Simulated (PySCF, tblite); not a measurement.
Isomers of C5H9OSi (doublet state), one GFN2-xTB conformer each. Single-point energies are computed at B3LYP/pcH-1 (PySCF, gas phase, no added dispersion term), electronic only. GFN2-xTB treats the open shell by occupation alone, and not every SCF solution was tested for stability.

Question: Rank them by B3LYP/pcH-1 energy, lowest first (kJ/mol).
A. `[SiH3:1][O:2][C:3]1[CH2:4][CH:5]=[CH:6][CH2:7]1` (doublet state) with Si1–O2–C3–C4 157°
B. `[OH:1][CH2:2][C@@H:3]1[CH:4]=[CH:5][CH2:6][SiH:7]1` (doublet state) with H–O1–C2–C3 58°, O1–C2–C3–C4 -71°
C. `[OH:1][CH2:2][C@@H:3]1[C:4]=[CH:5][CH2:6][SiH2:7]1` (doublet state) with H–O1–C2–C3 60°, O1–C2–C3–C4 166°
D. `[SiH3:1][O:2][C@H:3]1[CH:4][CH2:5][CH:6]=[CH:7]1` (doublet state) with Si1–O2–C3–C4 -174°

Answer: A (0.0), D (23.4), B (44.2), C (127.4).

As drawn, the lowest has an Si–O bond, which the highest lacks; the highest has an O–H bond and an Si–C bond, which the lowest lacks. Neighbours under 21 kJ/mol apart ([SiH3]O[C@H]1[CH]CC=C1 and OC[C@@H]1C=CC[SiH]1) can change places with a better method, another conformer or zero-point energy. GFN2-xTB itself gives, in the same order: 0.0, 45.2, 203.0, 281.9. Both levels put the same isomer lowest; measured from each level's own lowest isomer, the values differ by up to 158.8 kJ/mol (OC[C@@H]1C=CC[SiH]1: 203.0 against 44.2).

Q: What happens when harmonic zero-point energies from GFN2-xTB frequencies are added?

A: 
| SMILES | ZPE (kJ/mol) | electronic (kJ/mol) | with ZPE (kJ/mol) |
| --- | --- | --- | --- |
| [SiH3]O[C]1CC=CC1 | 311.5 | 0.0 | 0.0 |
| [SiH3]O[C@H]1[CH]CC=C1 | 309.3 | 23.4 | 21.3 |
| OC[C@@H]1C=CC[SiH]1 | 329.9 | 44.2 | 62.7 |
| OC[C@@H]1[C]=CC[SiH2]1 | 319.0 | 127.4 | 134.9 |

The zero-point energies span 20.6 kJ/mol. The order is unchanged.

Q: As an exercise, what shares would exp(−E/RT) give at 2000 K from these electronic energies alone (no entropy, no degeneracies)?

A: RT = 16.629 kJ/mol: [SiH3]O[C]1CC=CC1 76.1 %, [SiH3]O[C@H]1[CH]CC=C1 18.6 %, OC[C@@H]1C=CC[SiH]1 5.3 %, OC[C@@H]1[C]=CC[SiH2]1 under 0.1 %.

Wall times with 16 atoms in the input: PySCF (4 runs), 57 to 80 s each. They ran on one thread of various Arm Neoverse and Intel Xeon processors. The times give a sense of scale. The hosts were shared with other jobs, which can slow a run.
